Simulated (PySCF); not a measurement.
## A survey of ¹⁷O NMR shifts

Non-relativistic Hamiltonian, rapidly exchanging positions averaged, single conformer, gas phase. Shielding tensors at PBE0/pcSseg-1 (GIAO); GFN2-xTB geometry; PySCF 2.14.0 with density-fitted response routines.

Shieldings were converted by a linear fit to measured shifts: ¹⁷O: δ = 266.70 − 0.911σ (rms 10.7 ppm, 155 shifts, 12.2 ppm with the 3 outliers that the fit left out vs liquid water, solution or neat liquid). A few per cent of atoms miss by over 2 rms, more outside the fitted compound classes.

Q: Give the ¹⁷O shifts of `CO[C@@H](C)CC(=O)Cl`, `C=C1[C@@H](COC)[C@H]1OC(F)F`, `C[C@H](C(=O)O)[C@@H](C)Cl`, `C[C@@H]1COC[C@H](C(F)F)C1=O`, `NC(=O)[SiH2]N([SiH3])C[SiH3]`, `N[Si@@H]1CC[Si@@H](N[SiH3])O1`, `CC#CCC(=O)O[SiH3]`, `N[Si@@H]1CC[Si@H](N[SiH3])O1`.

A: 
```json
{"compound": "[CH3:1][O:2][C@@H:3]([CH3:4])[CH2:5][C:6](=[O:7])[Cl:8]", "environment": "O7: carbonyl oxygen", "δ (ppm)": "500.9"}
{"compound": "[CH3:1][O:2][C@@H:3]([CH3:4])[CH2:5][C:6](=[O:7])[Cl:8]", "environment": "O2: ether oxygen", "δ (ppm)": "4.0"}
{"compound": "[CH2:1]=[C:2]1[C@@H:3]([CH2:4][O:5][CH3:6])[C@H:7]1[O:8][CH:9]([F:10])[F:11]", "environment": "O8: ether oxygen", "δ (ppm)": "64.3"}
{"compound": "[CH2:1]=[C:2]1[C@@H:3]([CH2:4][O:5][CH3:6])[C@H:7]1[O:8][CH:9]([F:10])[F:11]", "environment": "O5: ether oxygen", "δ (ppm)": "-11.2"}
{"compound": "[CH3:1][C@H:2]([C:3](=[O:4])[OH:5])[C@@H:6]([CH3:7])[Cl:8]", "environment": "O4: carbonyl oxygen", "δ (ppm)": "343.2"}
{"compound": "[CH3:1][C@H:2]([C:3](=[O:4])[OH:5])[C@@H:6]([CH3:7])[Cl:8]", "environment": "O5: acid hydroxyl oxygen", "δ (ppm)": "157.6"}
{"compound": "[CH3:1][C@@H:2]1[CH2:3][O:4][CH2:5][C@H:6]([CH:7]([F:8])[F:9])[C:10]1=[O:11]", "environment": "O11: ketone oxygen", "δ (ppm)": "545.2"}
{"compound": "[CH3:1][C@@H:2]1[CH2:3][O:4][CH2:5][C@H:6]([CH:7]([F:8])[F:9])[C:10]1=[O:11]", "environment": "O4: ether oxygen", "δ (ppm)": "3.9"}
{"compound": "NC(=O)[SiH2]N([SiH3])C[SiH3]", "environment": "amide-type carbonyl oxygen", "δ (ppm)": "395.9"}
{"compound": "N[Si@@H]1CC[Si@@H](N[SiH3])O1", "environment": "oxygen bonded to 2 Si, in a 5-membered ring", "δ (ppm)": "29.6"}
{"compound": "[CH3:1][C:2]#[C:3][CH2:4][C:5](=[O:6])[O:7][SiH3:8]", "environment": "O6: carbonyl oxygen", "δ (ppm)": "378.2"}
{"compound": "[CH3:1][C:2]#[C:3][CH2:4][C:5](=[O:6])[O:7][SiH3:8]", "environment": "O7: oxygen bonded to C, Si", "δ (ppm)": "131.0"}
{"compound": "N[Si@@H]1CC[Si@H](N[SiH3])O1", "environment": "oxygen bonded to 2 Si, in a 5-membered ring", "δ (ppm)": "33.7"}
```

In solution the two oxygens of a carboxylic acid give one averaged line by proton exchange, and hydrogen bonding shields acid and N–H amide carbonyl oxygens by tens of ppm; neither is in these numbers.

Run times: 8 timed runs behind this (PBE0/pcSseg-1 NMR shielding; inputs of 16 to 21 atoms) took 22 to 75 s of wall time each (median 52 s), on one thread of various Arm Neoverse and Intel Xeon processors (where recorded). Some hosts were shared with other jobs.
